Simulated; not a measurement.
Np, 93 electrons, occupied as [Rn] 5f2 6d1 7s2 7p2 (not the ground configuration).

Method: scalar-relativistic Kohn-Sham, PBE, spin-polarised, spherical densities, point nucleus; open shells are filled with parallel spins first (spin-orbit coupling, left out, can overturn this in heavy ions); computed with a radial shooting solver on a logarithmic mesh with Libxc functionals.

Energy parts (hartree):
total: -28766.7814
kinetic: 34041.5051
electron-nucleus: -72960.8325
Hartree: 10632.9878
exchange-correlation: -480.4417

Orbitals (lengths in bohr, moments of r in powers of bohr; <r^-3> diverges for s and p1/2):
[
 {"orbital": "1s up", "occ.": "1", "eigenvalue (hartree)": "-4382.172", "<r^-3>": "-", "<1/r>": "125.5", "<r^2>": "0.0002532", "<r^4>": "1.841e-07"},
 {"orbital": "1s down", "occ.": "1", "eigenvalue (hartree)": "-4382.172", "<r^-3>": "-", "<1/r>": "125.5", "<r^2>": "0.0002532", "<r^4>": "1.841e-07"},
 {"orbital": "2s up", "occ.": "1", "eigenvalue (hartree)": "-823.2373", "<r^-3>": "-", "<1/r>": "29.57", "<r^2>": "0.003780", "<r^4>": "0.00002509"},
 {"orbital": "2s down", "occ.": "1", "eigenvalue (hartree)": "-823.2362", "<r^-3>": "-", "<1/r>": "29.57", "<r^2>": "0.003780", "<r^4>": "0.00002509"},
 {"orbital": "2p up", "occ.": "3", "eigenvalue (hartree)": "-680.8593", "<r^-3>": "49780", "<1/r>": "24.49", "<r^2>": "0.003405", "<r^4>": "0.00002317"},
 {"orbital": "2p down", "occ.": "3", "eigenvalue (hartree)": "-680.8582", "<r^-3>": "49780", "<1/r>": "24.49", "<r^2>": "0.003405", "<r^4>": "0.00002317"},
 {"orbital": "3s up", "occ.": "1", "eigenvalue (hartree)": "-209.0804", "<r^-3>": "-", "<1/r>": "10.88", "<r^2>": "0.02422", "<r^4>": "0.0008850"},
 {"orbital": "3s down", "occ.": "1", "eigenvalue (hartree)": "-209.0717", "<r^-3>": "-", "<1/r>": "10.88", "<r^2>": "0.02422", "<r^4>": "0.0008849"},
 {"orbital": "3p up", "occ.": "3", "eigenvalue (hartree)": "-169.6894", "<r^-3>": "12130", "<1/r>": "9.458", "<r^2>": "0.02611", "<r^4>": "0.001067"},
 {"orbital": "3p down", "occ.": "3", "eigenvalue (hartree)": "-169.6803", "<r^-3>": "12130", "<1/r>": "9.458", "<r^2>": "0.02611", "<r^4>": "0.001067"},
 {"orbital": "3d up", "occ.": "5", "eigenvalue (hartree)": "-136.2293", "<r^-3>": "1333", "<1/r>": "8.764", "<r^2>": "0.02177", "<r^4>": "0.0008249"},
 {"orbital": "3d down", "occ.": "5", "eigenvalue (hartree)": "-136.2219", "<r^-3>": "1333", "<1/r>": "8.764", "<r^2>": "0.02177", "<r^4>": "0.0008248"},
 {"orbital": "4s up", "occ.": "1", "eigenvalue (hartree)": "-54.09996", "<r^-3>": "-", "<1/r>": "4.751", "<r^2>": "0.1116", "<r^4>": "0.01779"},
 {"orbital": "4s down", "occ.": "1", "eigenvalue (hartree)": "-54.09363", "<r^-3>": "-", "<1/r>": "4.750", "<r^2>": "0.1116", "<r^4>": "0.01779"},
 {"orbital": "4p up", "occ.": "3", "eigenvalue (hartree)": "-41.24511", "<r^-3>": "3207", "<1/r>": "4.163", "<r^2>": "0.1307", "<r^4>": "0.02489"},
 {"orbital": "4p down", "occ.": "3", "eigenvalue (hartree)": "-41.23975", "<r^-3>": "3207", "<1/r>": "4.163", "<r^2>": "0.1307", "<r^4>": "0.02489"},
 {"orbital": "4d up", "occ.": "5", "eigenvalue (hartree)": "-28.55136", "<r^-3>": "322.1", "<1/r>": "3.761", "<r^2>": "0.1425", "<r^4>": "0.03120"},
 {"orbital": "4d down", "occ.": "5", "eigenvalue (hartree)": "-28.54541", "<r^-3>": "322.0", "<1/r>": "3.761", "<r^2>": "0.1425", "<r^4>": "0.03118"},
 {"orbital": "4f up", "occ.": "7", "eigenvalue (hartree)": "-15.17272", "<r^-3>": "72.30", "<1/r>": "3.419", "<r^2>": "0.1410", "<r^4>": "0.03534"},
 {"orbital": "4f down", "occ.": "7", "eigenvalue (hartree)": "-15.16370", "<r^-3>": "72.30", "<1/r>": "3.419", "<r^2>": "0.1410", "<r^4>": "0.03528"},
 {"orbital": "5s up", "occ.": "1", "eigenvalue (hartree)": "-12.56713", "<r^-3>": "-", "<1/r>": "2.150", "<r^2>": "0.4750", "<r^4>": "0.3154"},
 {"orbital": "5s down", "occ.": "1", "eigenvalue (hartree)": "-12.53685", "<r^-3>": "-", "<1/r>": "2.153", "<r^2>": "0.4741", "<r^4>": "0.3141"},
 {"orbital": "5p up", "occ.": "3", "eigenvalue (hartree)": "-8.56852", "<r^-3>": "770.5", "<1/r>": "1.853", "<r^2>": "0.6042", "<r^4>": "0.5193"},
 {"orbital": "5p down", "occ.": "3", "eigenvalue (hartree)": "-8.52932", "<r^-3>": "773.5", "<1/r>": "1.856", "<r^2>": "0.6026", "<r^4>": "0.5166"},
 {"orbital": "5d up", "occ.": "5", "eigenvalue (hartree)": "-4.40909", "<r^-3>": "63.92", "<1/r>": "1.547", "<r^2>": "0.8301", "<r^4>": "1.032"},
 {"orbital": "5d down", "occ.": "5", "eigenvalue (hartree)": "-4.36065", "<r^-3>": "64.27", "<1/r>": "1.550", "<r^2>": "0.8275", "<r^4>": "1.026"},
 {"orbital": "6s up", "occ.": "1", "eigenvalue (hartree)": "-2.27551", "<r^-3>": "-", "<1/r>": "0.9464", "<r^2>": "2.178", "<r^4>": "6.700"},
 {"orbital": "6s down", "occ.": "1", "eigenvalue (hartree)": "-2.21830", "<r^-3>": "-", "<1/r>": "0.9448", "<r^2>": "2.184", "<r^4>": "6.745"},
 {"orbital": "6p up", "occ.": "3", "eigenvalue (hartree)": "-1.24858", "<r^-3>": "141.1", "<1/r>": "0.7682", "<r^2>": "3.194", "<r^4>": "14.89"},
 {"orbital": "6p down", "occ.": "3", "eigenvalue (hartree)": "-1.19647", "<r^-3>": "139.7", "<1/r>": "0.7655", "<r^2>": "3.211", "<r^4>": "15.04"},
 {"orbital": "5f up", "occ.": "2", "eigenvalue (hartree)": "-0.62495", "<r^-3>": "7.346", "<1/r>": "1.045", "<r^2>": "1.868", "<r^4>": "6.650"},
 {"orbital": "5f down", "occ.": "0", "eigenvalue (hartree)": "-0.56878", "<r^-3>": "7.367", "<1/r>": "1.046", "<r^2>": "1.877", "<r^4>": "6.749"},
 {"orbital": "6d up", "occ.": "1", "eigenvalue (hartree)": "-0.29792", "<r^-3>": "6.811", "<1/r>": "0.5118", "<r^2>": "7.264", "<r^4>": "88.12"},
 {"orbital": "7s up", "occ.": "1", "eigenvalue (hartree)": "-0.29550", "<r^-3>": "-", "<1/r>": "0.3673", "<r^2>": "13.16", "<r^4>": "254.0"},
 {"orbital": "6d down", "occ.": "0", "eigenvalue (hartree)": "-0.25215", "<r^-3>": "6.749", "<1/r>": "0.5108", "<r^2>": "7.276", "<r^4>": "89.00"},
 {"orbital": "7s down", "occ.": "1", "eigenvalue (hartree)": "-0.24882", "<r^-3>": "-", "<1/r>": "0.3675", "<r^2>": "13.29", "<r^4>": "263.2"},
 {"orbital": "7p up", "occ.": "2", "eigenvalue (hartree)": "-0.11938", "<r^-3>": "15.15", "<1/r>": "0.2690", "<r^2>": "24.07", "<r^4>": "890.6"},
 {"orbital": "7p down", "occ.": "0", "eigenvalue (hartree)": "-0.07582", "<r^-3>": "13.97", "<1/r>": "0.2595", "<r^2>": "26.28", "<r^4>": "1100"}
]

The highest occupied level is 7p up at -3.248 eV. The configuration is held as typed, so some empty levels lie below it. Summed over all electrons, <r^2> = 126.9 bohr^2, which gives a Langevin (diamagnetic) susceptibility term of -100 x 10^-6 cm^3/mol.

Time and hardware: the calculation behind this took 0.51 s of wall time on one thread (processor not recorded).
